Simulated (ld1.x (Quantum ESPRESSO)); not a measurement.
**Pseudopotential generation for hafnium: ultrasoft, LDA (PZ), scalar-relativistic.**

Hf (Z = 72), ultrasoft, made with ld1.x (Quantum ESPRESSO) 7.5 (LDA (PZ), scalar-relativistic). Core [Kr] 4d10 4f14 5s2, reference 5p6 5d1 6s0 6p0 (charge +3). Waves: 6s (bound, empty): rcut 1.70, rcutus 2.30 bohr; 6s channel at -1.5 Ry: rcut 1.70, rcutus 2.30 bohr; 5p (bound): rcut 1.70, rcutus 2.10 bohr; 6p (bound, empty): rcut 1.70, rcutus 2.10 bohr; 5d (bound): rcut 2.30, rcutus 2.65 bohr; 5d channel at -1.45 Ry: rcut 2.30, rcutus 2.65 bohr. Local part: all-electron potential smoothed inside 2.50 bohr (lloc = -1). Core correction: none. Augmentation charge: PSQ, radius 1.40 bohr.

Problem. Does the generator finish with these settings?

Solution. No. ld1.x (Quantum ESPRESSO) 7.5 stopped with "chargeps: negative rho": the spherical valence density built from the smooth waves and the augmentation charge turned negative at some radius.

The calculation behind this lasted 0.67 s of wall time on one thread (processor not recorded).
